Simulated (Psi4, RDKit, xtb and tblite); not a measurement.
Internal rotation in SMILES CC(C)(C)c1cccc(C=O)c1 (C11H14O), singlet. Scanned: dihedral C8–C9–C10–O11; all other coordinates were relaxed at GFN2-xTB. Points at φ and −φ are mirror images.

Geometry of the scan point at -120° (Å):
```
26

C      1.6971    -0.9348     1.2296
C      1.4151    -0.2287    -0.1040
C      2.4600     0.8742    -0.2934
C      1.5558    -1.2261    -1.2626
C     -0.0070     0.3088    -0.0849
C     -0.3093     1.6612    -0.1963
C     -1.6206     2.1098    -0.1618
C     -2.6665     1.2177    -0.0380
C     -2.3866    -0.1419     0.0623
C     -3.4899    -1.0943     0.3036
O     -3.5753    -1.8277     1.2512
C     -1.0681    -0.5780     0.0686
H      2.7152    -1.3179     1.2412
H      1.0181    -1.7673     1.3899
H      1.5810    -0.2373     2.0564
H      2.3127     1.3966    -1.2360
H      3.4537     0.4313    -0.3074
H      2.4257     1.5917     0.5231
H      2.5741    -1.6064    -1.3057
H      1.3294    -0.7390    -2.2090
H      0.8834    -2.0709    -1.1441
H      0.4760     2.3911    -0.3053
H     -1.8233     3.1684    -0.2325
H     -3.6895     1.5633    -0.0135
H     -4.3140    -1.0246    -0.4391
H     -0.8893    -1.6365     0.1814
```

Computed with: GFN2-xTB (xtb and tblite); MMFF94 // GFN2-xTB (RDKit); B3LYP/def2-SVP // GFN2-xTB (Psi4); B3LYP-D3(BJ)/def2-SVP // GFN2-xTB (Psi4).

Least-squares fit of E(φ) = a0 + Σ (a_n cos nφ + b_n sin nφ), n = 1 to 4, to the 12 scan points, in kcal/mol above the lowest point of each profile (levels whose profile four harmonics don't fit are not listed):

| method | a0 | a1 | b1 | a2 | b2 | a3 | b3 | a4 | b4 | rms of fit |
|---|---|---|---|---|---|---|---|---|---|---|
| GFN2-xTB | 2.85 | 0.20 | 0.00 | -2.88 | 0.00 | -0.02 | 0.00 | 0.21 | 0.00 | 0.02 |
| MMFF94 | 3.90 | 0.05 | 0.00 | -4.19 | 0.00 | -0.04 | 0.00 | 0.36 | 0.00 | 0.04 |
| B3LYP/def2-SVP | 4.92 | 0.20 | 0.00 | -5.05 | 0.00 | -0.06 | 0.00 | 0.31 | 0.00 | 0.04 |
| B3LYP-D3(BJ)/def2-SVP | 4.96 | 0.22 | 0.00 | -5.09 | 0.00 | -0.06 | 0.00 | 0.32 | 0.00 | 0.04 |
